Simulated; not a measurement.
Reactions of `CO[SiH2]P`.

Program: an electronic-structure code. Geometries: PBE0-D4/def2-TZVP. ΔE: electronic, gas phase. CBS: MP2 limit from def2 TZ/QZ plus the TZ coupled-cluster correction, frozen cores. This one scheme is used for every species. For Se outer-core shells are correlated without core-valence functions, which leaves a few kJ/mol of doubt a bond. Scalar relativity is left out up to krypton. Each species was taken in one conformer, which may not be the lowest.

```json
{"reaction": "`CO[SiH2]P` + `SB(S)Cl` → `P[SiH2]Cl` + `COB(S)S`", "MP2/CBS(def2) (kJ/mol)": "-44", "CCSD/CBS(def2) (kJ/mol)": "-47", "CCSD(T)/CBS(def2) (kJ/mol)": "-46"}
{"reaction": "`CO[SiH2]P` + H₂S → `PS` + `CO[SiH3]`", "MP2/CBS(def2) (kJ/mol)": "17", "CCSD/CBS(def2) (kJ/mol)": "19", "CCSD(T)/CBS(def2) (kJ/mol)": "20"}
{"reaction": "`CO[SiH2]P` + `N[SiH3]` → `[SiH3]NP` + `CO[SiH3]`", "MP2/CBS(def2) (kJ/mol)": "39", "CCSD/CBS(def2) (kJ/mol)": "37", "CCSD(T)/CBS(def2) (kJ/mol)": "40"}
{"reaction": "`CO[SiH2]P` + H₂ → PH₃ + `CO[SiH3]`", "MP2/CBS(def2) (kJ/mol)": "10", "CCSD/CBS(def2) (kJ/mol)": "-2", "CCSD(T)/CBS(def2) (kJ/mol)": "4"}
{"reaction": "`CO[SiH2]P` + `[OH][AlH2]` → `[OH][AlH][SiH2]P` + CH₃OH", "MP2/CBS(def2) (kJ/mol)": "88", "CCSD/CBS(def2) (kJ/mol)": "82", "CCSD(T)/CBS(def2) (kJ/mol)": "79"}
{"reaction": "`CO[SiH2]P` + H₂S → `CO[SiH2]S` + PH₃", "MP2/CBS(def2) (kJ/mol)": "-44", "CCSD/CBS(def2) (kJ/mol)": "-42", "CCSD(T)/CBS(def2) (kJ/mol)": "-41"}
{"reaction": "`CO[SiH2]P` + CH₃NH₂ → `NC[SiH2]P` + CH₃OH", "MP2/CBS(def2) (kJ/mol)": "103", "CCSD/CBS(def2) (kJ/mol)": "103", "CCSD(T)/CBS(def2) (kJ/mol)": "101"}
{"reaction": "`CO[SiH2]P` + `BN` → `BN[SiH2]OC` + PH₃", "MP2/CBS(def2) (kJ/mol)": "-35", "CCSD/CBS(def2) (kJ/mol)": "-37", "CCSD(T)/CBS(def2) (kJ/mol)": "-34"}
{"reaction": "`CO[SiH2]P` + `C[SeH]` → `CO[SiH2][Se]C` + PH₃", "MP2/CBS(def2) (kJ/mol)": "-56", "CCSD/CBS(def2) (kJ/mol)": "-51", "CCSD(T)/CBS(def2) (kJ/mol)": "-51"}
{"reaction": "`CO[SiH2]P` + CH₃NH₂ → `CNP` + `CO[SiH3]`", "MP2/CBS(def2) (kJ/mol)": "45", "CCSD/CBS(def2) (kJ/mol)": "45", "CCSD(T)/CBS(def2) (kJ/mol)": "47"}
```

Largest T1 diagnostic: 0.014, for `[OH][AlH][SiH2]P`.

Wall times of runs on species here (2 to 13 atoms): PBE0-D4/def2-TZVP relaxation (22 runs), 0.15 s to 2.6 min each on 2 to 4 threads, plus one NVIDIA H100 GPU for 3 of the runs; PBE0-D4/def2-TZVP vibrational analysis (17 runs), 0.15 s to 3.2 min each on 2 to 4 threads, plus one NVIDIA H100 GPU for one of the runs. They ran on various AMD EPYC, Arm Neoverse and Intel Xeon processors (where recorded). Some hosts and some GPUs were shared, so the times are rough. The program was a development build.
